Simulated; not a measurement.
Ideal-gas functions of CH4O3Si (`O=C[SiH](O)O`) at 298.15 K and 1 bar, from a frequency run at PBE0-D4/def2-TZVP.

Molar mass 92.13 g/mol, point group C1 (symmetry number 1), electronic degeneracy 1, moments of inertia 77.52, 163.147, 210.049 u Å². Harmonic wavenumbers (cm⁻¹, unscaled): 85, 172, 211, 264, 337, 429, 458, 625, 755, 796, 836, 902, 916, 935, 990, 1385, 1758, 2264, 2862, 3817, 3917.

Use S(trans) = R[1.5 ln M + 2.5 ln T − 1.1517]; rotational temperatures θ = 24.2544 K / I; S(rot) = R[ln(√π/σ · √(T³/θAθBθC)) + 1.5]; for each mode x = 1.438777 ν̃/T, S = R[x/(eˣ − 1) − ln(1 − e⁻ˣ)] and H = RT x/(eˣ − 1); 1 cm⁻¹ = 0.0119627 kJ/mol; R = 8.31446 J/(mol·K).

Q: By hand: the entropy, in J/(mol·K).

A: Translation 165.3. Rotation: θ = 0.3129, 0.1487, 0.1155 K, giving 110.0. Vibration, mode by mode: 15.78, 10.10, 8.51, 6.84, 5.13, 3.61, 3.23, 1.71, 1.03, 0.88, 0.75, 0.58, 0.55, 0.51, 0.41, 0.08, 0.02, 0.00, 0.00, 0.00, 0.00, in all 59.7. Electronic 0.0. Sum 335.0 J/(mol·K).

Q: By hand: H − E and G − E in kJ/mol, counted from the electronic energy.

A: Zero-point energy ½ × 24714 × 0.0119627 = 147.8; thermal vibration 10.2; translation, rotation and pV give 4 RT = 9.9. H − E = 167.9 kJ/mol, and G − E = 167.9 − 298.15 × 335.0/1000 = 68.0 kJ/mol.

Vibration gives 18 % of the entropy, 15.8 J/(mol·K) of it from the mode under 150 cm⁻¹: soft modes count most, and the harmonic formula is weakest for them. The sum counts one conformer and one mirror image; others add a mixing term.

Wall times of runs on this molecule (9 atoms): PBE0-D4/def2-TZVP relaxation, 40 s; PBE0-D4/def2-TZVP vibrational analysis, 2.1 min. They ran on 2 threads of Arm Neoverse V2. The hosts were shared, so the times are rough. The program was a development build.
